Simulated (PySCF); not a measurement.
C3H8AsB.
SMILES with atom numbers: `[BH2:1][AsH:2][CH:3]1[CH2:4][CH2:5]1` (hydrogens: H6, H7 on B1; H8 on As2; H9 on C3; H10, H11 on C4; H12, H13 on C5)

Torsions of this conformer, `[BH2:1][AsH:2][CH:3]1[CH2:4][CH2:5]1`: B1–As2–C3–C4 -141°.

The closed-shell ground state was solved at several levels (PySCF, density fitting, gas phase). One conformer (not necessarily the lowest) at the GFN2-xTB geometry, without solvent, vibrations or thermal averaging. Relativistic effects, spin–orbit coupling among them, are left out although an element past zinc is present.

| level | basis functions | HOMO (eV) | LUMO (eV) | gap (eV) | dipole (D) |
| --- | --- | --- | --- | --- | --- |
| B3LYP/pcJ-1 (pcSseg-1 on As) | 229 | -6.70 | -2.02 | 4.68 | 1.05 |
| B3LYP/def2-SVPD | 182 | -6.71 | -2.04 | 4.67 | 1.08 |

Question: What might PBE0/pcSseg-1 (149 basis functions) give for the same quantities?

Answer: HOMO -6.93 eV, LUMO -1.84 eV, gap 5.09 eV, dipole 1.10 D.

Question: How far do the dipole and the HOMO energy spread over the levels?

Answer: The dipole runs from 1.05 to 1.10 D (mean 1.08 D) and the HOMO from -6.93 to -6.70 eV.

Time and hardware: 3 timed runs behind this (inputs of 13 atoms) took 21 to 97 s of wall time each, on one thread of Arm Neoverse N1 or Arm Neoverse V1. For example: PBE0/pcSseg-1 NMR shielding, 21 s; TDDFT B3LYP/def2-SVPD, 44 s. Each time covers all that its run computed. The hosts were shared, so the times are rough.
